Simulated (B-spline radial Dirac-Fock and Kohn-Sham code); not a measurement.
**Magnetic form factor of the 4f shell of Th³³⁺**

System: Th³³⁺, [Kr] 4d10 4f11.

Input of the calculation (task.json; shells as n, l, electrons):

```json
{"items": [{
  "Z": 90,
  "q": 33,
  "cfg": [[1, 0, 2], [2, 0, 2], [2, 1, 6], [3, 0, 2], [3, 1, 6], [3, 2, 10], [4, 0, 2], [4, 1, 6], [4, 2, 10], [4, 3, 11]],
  "A": 232,
  "rrms": 5.7848,
  "do": ["scatter"],
  "s": [0.0, 0.05, 0.1, 0.15, 0.2, 0.25, 0.3, 0.35, 0.4, 0.45, 0.5, 0.6, 0.7, 0.8, 0.9, 1.0, 1.1, 1.2, 1.4, 1.6, 1.8, 2.0, 2.5, 3.0, 3.5, 4.0, 5.0, 6.0],
  "pz": [0, 0.1, 0.14, 0.21, 0.3, 0.43, 0.61, 0.88, 1.3, 1.8, 2.6, 3.8, 5.4, 7.8, 11.0, 16.0, 23.0, 33.0, 48.0, 69.0, 99.0],
  "hv_scatter": [1000, 2000, 8047.8, 10000, 17479.3, 20000, 50000, 100000]
}]}
```

Command: `python xray_run.py task.json out`

These are calculated numbers from a radial atomic solver; the model is Dirac-Fock orbitals of the configuration average with a finite nucleus. ⟨j_K⟩ is the integral of the 4f radial density with the spherical Bessel function j_K(4πsr), s = sin θ/λ.

Hund's rules give S = 3/2, L = 6, J = 15/2 for 4f11, so g = 1.200, and the dipole approximation is F = ⟨j0⟩ + C₂⟨j2⟩ with C₂ = (2 − g)/g = 0.667.

```
s (Å⁻¹)    ⟨j0⟩    ⟨j2⟩    ⟨j4⟩    ⟨j6⟩  F (dipole)
      0  1.0000  0.0000  0.0000  0.0000      1.0000
   0.05  0.9975  0.0010  0.0000  0.0000      0.9982
    0.1  0.9902  0.0039  0.0000  0.0000      0.9928
   0.15  0.9780  0.0087  0.0000  0.0000      0.9839
    0.2  0.9613  0.0154  0.0001  0.0000      0.9715
   0.25  0.9402  0.0236  0.0002  0.0000      0.9559
    0.3  0.9150  0.0334  0.0005  0.0000      0.9372
   0.35  0.8861  0.0444  0.0008  0.0000      0.9157
    0.4  0.8538  0.0565  0.0014  0.0000      0.8915
   0.45  0.8186  0.0695  0.0022  0.0000      0.8650
    0.5  0.7810  0.0831  0.0033  0.0001      0.8364
    0.6  0.7002  0.1111  0.0063  0.0002      0.7742
    0.7  0.6150  0.1386  0.0107  0.0005      0.7074
    0.8  0.5288  0.1641  0.0166  0.0011      0.6383
    0.9  0.4449  0.1862  0.0240  0.0020      0.5690
      1  0.3655  0.2039  0.0327  0.0033      0.5014
    1.1  0.2925  0.2166  0.0423  0.0051      0.4369
    1.2  0.2272  0.2243  0.0525  0.0076      0.3767
    1.4  0.1215  0.2253  0.0730  0.0142      0.2717
    1.6  0.0480  0.2110  0.0911  0.0229      0.1887
```

Radial moments of the shell: ⟨r²⟩ = 0.1339, ⟨r⁴⟩ = 0.02964, ⟨r⁶⟩ = 0.009869 in powers of bohr.
